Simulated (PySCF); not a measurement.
**Assigning NMR signals**

Molfile (atoms numbered from 1):
```
C4H9NSi
     RDKit          3D

 15 15  0  0  0  0  0  0  0  0999 V2000
    3.0642   -0.4682   -0.3753 C   0  0  0  0  0  0  0  0  0  0  0  0
    1.9821   -0.1869   -0.9243 N   0  0  0  0  0  0  0  0  0  0  0  0
    0.6497    0.8338   -0.5366 Si  0  0  0  0  0  4  0  0  0  0  0  0
   -0.8247   -0.3345   -0.5547 C   0  0  0  0  0  0  0  0  0  0  0  0
   -1.6545   -0.5442    0.6800 C   0  0  0  0  0  0  0  0  0  0  0  0
   -2.2104    0.2369   -0.4625 C   0  0  0  0  0  0  0  0  0  0  0  0
    3.7432   -1.1672   -0.8594 H   0  0  0  0  0  0  0  0  0  0  0  0
    3.4063   -0.0608    0.5813 H   0  0  0  0  0  0  0  0  0  0  0  0
    0.6839    1.5699    0.7372 H   0  0  0  0  0  0  0  0  0  0  0  0
    0.6251    1.7709   -1.6611 H   0  0  0  0  0  0  0  0  0  0  0  0
   -0.7245   -1.2010   -1.1972 H   0  0  0  0  0  0  0  0  0  0  0  0
   -2.0528   -1.5297    0.8730 H   0  0  0  0  0  0  0  0  0  0  0  0
   -1.3837   -0.0083    1.5777 H   0  0  0  0  0  0  0  0  0  0  0  0
   -2.9930   -0.2080   -1.0600 H   0  0  0  0  0  0  0  0  0  0  0  0
   -2.3153    1.3055   -0.3455 H   0  0  0  0  0  0  0  0  0  0  0  0
  1  2  2  0
  2  3  1  0
  3  4  1  0
  4  5  1  0
  5  6  1  0
  6  4  1  0
  1  7  1  0
  1  8  1  0
  3  9  1  0
  3 10  1  0
  4 11  1  0
  5 12  1  0
  5 13  1  0
  6 14  1  0
  6 15  1  0
M  END
```

Method: shieldings: GIAO PBE0/pcSseg-1, GFN2-xTB geometry, in PySCF (in vacuum, non-relativistic, a single conformation, equivalent nuclei averaged).

References, each an isolated molecule treated in the same way: TMS for 13C and 1H.

(1) Assign these signals to the numbered atoms. 13C{1H} NMR (computed): δ 170.1 (CH2), 3.6 (CH2), -4.3 (CH).

(2) Assign these signals to the numbered atoms. 1H NMR (600 MHz, computed): δ 8.76 (m, 1H), 8.67 (m, 1H), 4.83 (d, 2H), 0.70 (m, 2H), 0.19 (m, 2H), 0.08 (m, 1H).

## Answers

(1) 
170.1 → C1, C=N carbon
3.6 → C5/C6, three-membered-ring carbon: carbons of three-membered rings are unusually shielded
-4.3 → C4, three-membered-ring carbon

(2) 
8.76 → H8, hydrogen on a C=N carbon
8.67 → H7, hydrogen on a C=N carbon
4.83 → H9/H10, hydrogen on a silicon bonded to C, N
0.70 → H12/H14, hydrogen on a three-membered-ring carbon: cyclopropane-type protons are shielded by the ring
0.19 → H13/H15, hydrogen on a three-membered-ring carbon
0.08 → H11, hydrogen on a three-membered-ring carbon

H8 and H7; H13/H15 and H11 lie closer than the usual error of such a calculation, so a measured spectrum could show them in the other order.

Shifts are as computed. Against solution values, carbons near 30 ppm lie about +3 ppm off and those near 130 ppm about +5 ppm. Of 1211 compounds with measured shifts, 218 miss one by over three times the rms of a fit or turn the order of signals round; such compounds aren't used in these exercises. Multiplicities follow the n + 1 count of equivalent neighbours, as no J values were calculated; m marks all less simple cases, F and P coupling included.

Timing: the PBE0/pcSseg-1 NMR shielding run behind this (15 atoms in its input) took 15 s of wall time on one thread (processor not recorded).
